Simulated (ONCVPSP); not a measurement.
## Building the ONCV potential for Am (PW91, scalar-relativistic).

```
Element                 : Am (Z = 95)
Generator               : ONCVPSP 4.0.1
Type                    : optimised norm-conserving Vanderbilt (ONCV)
Functional              : PW91
Relativity              : scalar-relativistic
Frozen core             : [Xe] 4f14 5d10 5f6
Valence charge          : 11
Reference configuration : 6s2 6p6 6d1 7s1 7p1
Partial waves           : 6s+7s: rc 2.20 bohr, ncon 4, nbas 9, qcut 4.7 1/bohr, 2 projectors; 6p+7p: rc 2.40 bohr, ncon 4, nbas 8, qcut 6.1 1/bohr, 2 projectors; 6d: rc 2.20 bohr, ncon 4, nbas 9, qcut 4.7 1/bohr, local
Local potential         : the d channel
Core correction         : polynomial model core, fcfact 0.62
```

Poles of the logarithmic derivatives, all-electron (AE) and pseudo (PS). s: poles at -1.8, 3.8 (AE) and -1.8, 3.5 (PS) Ha. p: poles at -0.6, 4.1 (AE) and -0.6, 3.9 (PS) Ha. d: poles at 1.5 (AE) and 1.4 (PS) Ha. Test radii: s 2.23, p 2.44, d 2.23 bohr.

* Cutoffs needed: 11 Ha and 14 Ha (the cutoffs (Ha) at which the residual kinetic energy of the hardest occupied pseudo-wave falls to 1 and 0.1 mHa per electron)
* Ghost test: no bound ghost flagged; no localised positive-energy state flagged
* Largest excitation error: -47 meV (all-electron minus pseudo) for 6s2 6p6 6d1 7s0 7p0, out of 4 test configurations
* rms error of d²Exc/dni dnj: 5.75 mHa without and 0.67 mHa with the model core

Cost: the ONCVPSP run behind this took 7 s (wall time) on one thread (processor not recorded).
